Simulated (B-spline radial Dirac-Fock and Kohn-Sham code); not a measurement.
U³⁵⁺: scattering cross sections and density moments

System: uranium as U³⁵⁺, configuration [Kr] 4d10 4f11.

Model: Dirac-Fock densities. Program: a B-spline atomic structure program.

| Quantity | Value |
| --- | --- |
| Sum of ⟨r⟩ | 12.68 bohr |
| Sum of ⟨r²⟩ | 4.135 bohr² |
| Sum of ⟨1/r⟩ | 741.95 per bohr |
| Langevin diamagnetic susceptibility | -3.28 × 10⁻⁶ cm³/mol |
| Lamb shielding (α²/3)Σ⟨1/r⟩ | 13170 ppm |

Coherent scattering is the Thomson cross section weighted by f₀², without anomalous dispersion; incoherent scattering is Klein-Nishina weighted by S. The Lamb formula is the non-relativistic shielding expression. Electron correlation is left out. A dash stands where the photon energy is too low for the approximation behind that column; near and below the binding energies the other columns are rough too.

```
hν (keV)  coherent (b)  incoherent (b)  incoherent per electron (b)
       1          2154               –                            –
       2          2132               –                            –
  8.0478          1756               –                            –
      10          1589               –                            –
      20         884.1           8.802                        0.154
      30         542.4           12.72                        0.223
     200         27.72           20.20                        0.354
    1000         1.379           11.81                        0.207
```

Incoherent scattering overtakes coherent scattering between 200 and 1000 keV.

Values without a named source are computed, but for edge energies of neutral atoms, which are taken from tables.
